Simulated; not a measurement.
Species: the holmium ion Ho2+. Configuration: [Kr] 4d10 4f11 5s2 5p5.75 5f0.25 (fractional occupations, a model configuration).

All-electron calculation, Dirac Kohn-Sham, Wu-Cohen GGA, spin-unpolarised, spherical densities, point nucleus; open shells fill j = l - 1/2 first. Program: a radial shooting solver on a logarithmic mesh with Libxc functionals.

Energy parts (hartree):
part                       energy
total                 -12626.5129
kinetic                13895.4144
electron-nucleus      -31153.3505
Hartree                 4901.8310
exchange-correlation    -270.4077

Orbitals (lengths in bohr, moments of r in powers of bohr; <r^-3> diverges for s and p1/2):
orbital,occ.,eigenvalue (hartree),<1/r>,<r>,<r^-3>
1s1/2,2,-2037.675,76.07,0.02074,-
2s1/2,2,-341.1325,18.26,0.08753,-
2p1/2,2,-324.7330,18.23,0.07290,-
2p3/2,4,-293.2354,15.89,0.08007,11590
3s1/2,2,-76.63767,6.674,0.2294,-
3p1/2,2,-69.46014,6.590,0.2191,-
3p3/2,4,-62.88213,5.992,0.2327,2509
3d3/2,4,-50.56731,5.876,0.2054,425.8
3d5/2,6,-49.13006,5.730,0.2096,373.9
4s1/2,2,-15.61062,2.791,0.5189,-
4p1/2,2,-12.76151,2.682,0.5287,-
4p3/2,4,-11.28564,2.476,0.5598,563.3
4d3/2,4,-6.59470,2.254,0.5905,81.57
4d5/2,6,-6.32717,2.203,0.6016,70.40
5s1/2,2,-2.45748,1.047,1.273,-
5p1/2,2,-1.68622,0.9208,1.430,-
5p3/2,3.75,-1.49768,0.8496,1.532,70.66
4f5/2,6,-0.73657,1.621,0.8279,10.07
4f7/2,5,-0.70047,1.594,0.8453,9.616
6s1/2,0,-0.57533,0.3841,3.314,-
5d3/2,0,-0.56110,0.5499,2.335,4.370
5d5/2,0,-0.54720,0.5362,2.389,3.703
6p1/2,0,-0.42508,0.3155,4.020,-
6p3/2,0,-0.40237,0.2973,4.256,8.700
5f5/2,0.25,-0.18312,0.1681,6.946,0.05927
5f7/2,0,-0.18291,0.1683,6.960,0.06287

The highest occupied level is 5f5/2 at -4.983 eV. The configuration is held as typed, so some empty levels lie below it. Summed over all electrons, <r^2> = 49.96 bohr^2, which gives a Langevin (diamagnetic) susceptibility term of -39.6 x 10^-6 cm^3/mol.

The calculation behind this took 0.26 s on one thread (processor not recorded).
